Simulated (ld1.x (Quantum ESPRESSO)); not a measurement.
## PBE ultrasoft dataset for Fm (Z = 100), scalar-relativistic all-electron reference.

* Element: Fm
* Generator: ld1.x (Quantum ESPRESSO) 7.5
* Type: ultrasoft
* Functional: PBE
* Relativity: scalar-relativistic
* Frozen core: [Xe] 4f14 5d10 5f11
* Valence charge: 11
* Reference configuration: 6s2 6p6 6d1.5 7s1.5 7p0
* Partial waves: 6s (bound): rcut 1.60, rcutus 1.75 bohr; 7s (bound): rcut 1.60, rcutus 1.75 bohr; 6p (bound): rcut 2.05, rcutus 2.15 bohr; 7p (bound, empty): rcut 2.05, rcutus 2.15 bohr; 6d (bound): rcut 3.20, rcutus 3.85 bohr; 6d channel at 0.4 Ry: rcut 3.20, rcutus 3.85 bohr
* Local potential: all-electron potential smoothed inside 1.45 bohr (lloc = -1)
* Core correction: Bessel-smoothed model core inside 1.20 bohr
* Augmentation charge: built from norm-conserving waves at rcut, not smoothed further

Problem. Does the generator finish with these settings?

Solution. Yes, a potential is produced.

Problem. Is the overlap operator S = 1 + Σ q|β⟩⟨β| positive definite (Bessel basis up to 400 Ry)?

Solution. No: its lowest eigenvalue is -6.258, in the d channel, so the generalised eigenproblem breaks down once the basis is large enough.

Its largest configuration-test error is -705 meV (6s2 6p6 6d1 7s2 7p0). Test run stopped at test 3 of 7 (negative rho).

A Bessel basis up to 400 Ry misses an occupied level by 1.64 Ry, so cutoffs and ghosts were not judged. Its overlap operator is not positive definite in a basis up to 400 Ry (lowest eigenvalue p -0.18, d -6.26), so the file is unfit for use: the generalised eigenproblem breaks down once the basis is large enough, and its test numbers describe a broken file. The potential misses its own reference levels by up to 0.9 eV.

Run time: the run behind this took 1.8 s (wall time) on one thread (processor not recorded).
